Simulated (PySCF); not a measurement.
## Solvent effects on NMR parameters

Geometry:
```
atom   x (Å)   y (Å)   z (Å)
 Si1   3.289   0.176   0.011
  O2   1.664   0.372  -0.226
 Si3   0.338  -0.132  -1.103
  C4  -1.137   0.999  -0.785
  C5  -2.269   0.026  -0.413
  C6  -1.672  -1.151   0.369
  C7  -0.466  -1.695  -0.413
  H8   3.817   1.373   0.726
  H9   3.552  -1.042   0.836
 H10   3.996   0.029  -1.299
 H11   0.761  -0.254  -2.534
 H12  -1.402   1.671  -1.615
 H13  -0.876   1.638   0.076
 H14  -3.070   0.523   0.158
 H15  -2.739  -0.362  -1.334
 H16  -2.429  -1.928   0.564
 H17  -1.336  -0.789   1.357
 H18   0.203  -2.319   0.199
 H19  -0.808  -2.321  -1.256
```

GIAO PBE0/pcSseg-1 in PySCF 2.14 on one PBE0-D3(BJ)/def2-SVP conformer, non-relativistic, equivalent nuclei averaged. Solvents enter as an IEF-PCM continuum (chloroform with ε = 4.7) around the gas-phase geometry. Shifts are referred to TMS computed in the same medium.

Gas phase, δ in ppm: Si3 22.6, Si1 -39.4, C5/C6 28.6, C4/C7 15.3, H11 5.25, H8/H9/H10 5.01, H14/H17 1.62, H15/H16 1.41, H13/H18 0.72, H12/H19 0.62. Dipole moment 0.66 D.

Problem. How does each δ change in the continuum?

Solution. 
```
    atoms                                                   environment  Δδ, chloroform
      Si3             silicon bonded to 2 C, O, H, in a 5-membered ring            +0.9
      Si1                                      silicon bonded to O, 3 H            +0.4
    C5/C6                                             sp3 CH2 in a ring            +0.4
    C4/C7                                          sp3 CH2 bonded to Si            +0.5
      H11  hydrogen on a silicon bonded to 2 C, O, in a 5-membered ring           -0.07
H8/H9/H10                             hydrogen on a silicon bonded to O           -0.04
  H14/H17                              hydrogen on an sp3 CH2 in a ring            0.00
  H15/H16                              hydrogen on an sp3 CH2 in a ring           +0.02
  H13/H18                           hydrogen on an sp3 CH2 bonded to Si           -0.01
  H12/H19                           hydrogen on an sp3 CH2 bonded to Si           +0.06
```

Changes are relative to the gas phase. The dipole moment becomes 0.79 D in chloroform.

Problem. Which of the listed nuclei move most (in ppm), and what does the model miss? (N and O are left out, as their reference compounds move with the solvent too.)

Solution. Si3 (silicon bonded to 2 C, O, H, in a 5-membered ring, +0.9 ppm) in chloroform. A continuum only polarises the solute; specific hydrogen bonds, the anisotropy of aromatic solvents and changes of geometry or conformer are outside it.

Cost: two timed runs behind this (PBE0/pcSseg-1 NMR shielding; inputs of 19 atoms) needed 46 s of wall time each, on one thread of Arm Neoverse N1. The hosts were shared with other jobs.
